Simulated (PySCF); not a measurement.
Ligands exchanged one at a time, In CH3-N(CH3)2. Isolated molecules, 0 K electronic values unless said otherwise. One relaxed conformer stands for each flexible species; it need not be the lowest. Strings in code marks are SMILES.

The HOMO from two functionals at the same geometries (B3LYP-D3(BJ)/def2-SVP), both in PySCF: PBE-D3(BJ)/def2-TZVP and ωB97X-D3(BJ)/def2-TZVP. 

```csv
species,PBE-D3(BJ)/def2-TZVP (eV),ωB97X-D3(BJ)/def2-TZVP (eV)
0 of 3 CH3 replaced by N(CH3)2 (`[CH3][In]([CH3])[CH3]`),-5.85,-9.32
1 of 3 CH3 replaced by N(CH3)2 (`C[N](C)[In]([CH3])[CH3]` (C–N–In–C torsion 180°)),-4.41,-7.94
"2 of 3 CH3 replaced by N(CH3)2 (`[In]([N](C)C)([N](C)C)[CH3]` (C–N–In–N torsion 13°, N–In–N–C torsion 11°))",-4.25,-7.84
3 of 3 CH3 replaced by N(CH3)2 (`[N](C)([In]([N](C)C)[N](C)C)C`),-4.41,-8.05
```

Over these rows, drawn at random from the members with no instability flagged (it was tested for open shells, ions and some series alone), PBE minus ωB97X-D3(BJ): mean +3.56 eV, from +3.47 eV to +3.64 eV.
